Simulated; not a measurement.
All-electron atom: Es II in [Rn] 5f11 7s1 (the NIST ground configuration).

Method: scalar-relativistic Kohn-Sham, r2SCAN, spin-polarised, spherical densities, finite nucleus; open shells are filled with parallel spins first (spin-orbit coupling, left out, can overturn this in heavy ions); meta-GGA in the generalised Kohn-Sham scheme; Fermi nuclear charge, rms radius 5.85 fm (estimated from 0.836 A^(1/3) + 0.57 fm); computed with a radial shooting solver on a logarithmic mesh with Libxc functionals.

Energy parts (Ry):
part                        energy
total                  -67596.7479
kinetic                 82151.0589
electron-nucleus      -173525.7415
Hartree                 24858.2472
exchange-correlation    -1080.3125

Orbitals (lengths in bohr, moments of r in powers of bohr; <r^-3> diverges for s and p1/2):
1s up: occ. 1; eigenvalue (Ry) -10226.80; <r^4> 1.313e-07
1s down: occ. 1; eigenvalue (Ry) -10226.80; <r^4> 1.313e-07
2s up: occ. 1; eigenvalue (Ry) -1971.327; <r^4> 0.00001729
2s down: occ. 1; eigenvalue (Ry) -1971.326; <r^4> 0.00001729
2p up: occ. 3; eigenvalue (Ry) -1591.851; <r^-3> 65370; <r^4> 0.00001709
2p down: occ. 3; eigenvalue (Ry) -1591.850; <r^-3> 65370; <r^4> 0.00001709
3s up: occ. 1; eigenvalue (Ry) -510.7188; <r^4> 0.0006069
3s down: occ. 1; eigenvalue (Ry) -510.6756; <r^4> 0.0006068
3p up: occ. 3; eigenvalue (Ry) -406.8422; <r^-3> 16360; <r^4> 0.0007704
3p down: occ. 3; eigenvalue (Ry) -406.7962; <r^-3> 16360; <r^4> 0.0007703
3d up: occ. 5; eigenvalue (Ry) -326.4462; <r^-3> 1685; <r^4> 0.0006030
3d down: occ. 5; eigenvalue (Ry) -326.4108; <r^-3> 1685; <r^4> 0.0006029
4s up: occ. 1; eigenvalue (Ry) -136.4747; <r^4> 0.01179
4s down: occ. 1; eigenvalue (Ry) -136.4546; <r^4> 0.01180
4p up: occ. 3; eigenvalue (Ry) -102.5493; <r^-3> 4475; <r^4> 0.01702
4p down: occ. 3; eigenvalue (Ry) -102.5371; <r^-3> 4473; <r^4> 0.01702
4d up: occ. 5; eigenvalue (Ry) -71.76778; <r^-3> 426.7; <r^4> 0.02101
4d down: occ. 5; eigenvalue (Ry) -71.75193; <r^-3> 426.5; <r^4> 0.02100
4f up: occ. 7; eigenvalue (Ry) -40.49644; <r^-3> 97.89; <r^4> 0.02171
4f down: occ. 7; eigenvalue (Ry) -40.46109; <r^-3> 97.86; <r^4> 0.02167
5s up: occ. 1; eigenvalue (Ry) -31.66918; <r^4> 0.1976
5s down: occ. 1; eigenvalue (Ry) -31.55378; <r^4> 0.1963
5p up: occ. 3; eigenvalue (Ry) -20.91586; <r^-3> 1125; <r^4> 0.3325
5p down: occ. 3; eigenvalue (Ry) -20.75632; <r^-3> 1132; <r^4> 0.3304
5d up: occ. 5; eigenvalue (Ry) -10.42996; <r^-3> 90.37; <r^4> 0.6444
5d down: occ. 5; eigenvalue (Ry) -10.24057; <r^-3> 90.95; <r^4> 0.6441
6s up: occ. 1; eigenvalue (Ry) -4.91245; <r^4> 4.854
6s down: occ. 1; eigenvalue (Ry) -4.77040; <r^4> 5.010
6p up: occ. 3; eigenvalue (Ry) -2.39974; <r^-3> 169.1; <r^4> 13.65
6p down: occ. 3; eigenvalue (Ry) -2.30635; <r^-3> 164.2; <r^4> 13.68
5f up: occ. 7; eigenvalue (Ry) -0.90166; <r^-3> 10.63; <r^4> 6.186
7s up: occ. 1; eigenvalue (Ry) -0.73063; <r^4> 291.9
5f down: occ. 4; eigenvalue (Ry) -0.72734; <r^-3> 10.41; <r^4> 7.244
7s down: occ. 0; eigenvalue (Ry) -0.59725; <r^4> 365.8

The highest occupied level is 5f down at -9.896 eV. The electron density at the nucleus is 1.255e+07 e/bohr^3 (large components only). Spin moment in Bohr magnetons: 4. For comparison, the ionisation energy in NIST's Atomic Spectra Database is 12.2 eV (semi-empirical). In exact Kohn-Sham theory the highest level is minus the ionisation energy, but local and semilocal functionals leave it too shallow, through self-interaction and a potential that decays too fast; potentials with the right tail come closer.

Run on one thread of a shared host, so times are rough (Arm Neoverse N1): 0.44 s of CPU time, 0.44 s wall, 13 iterations on 2398 mesh points.
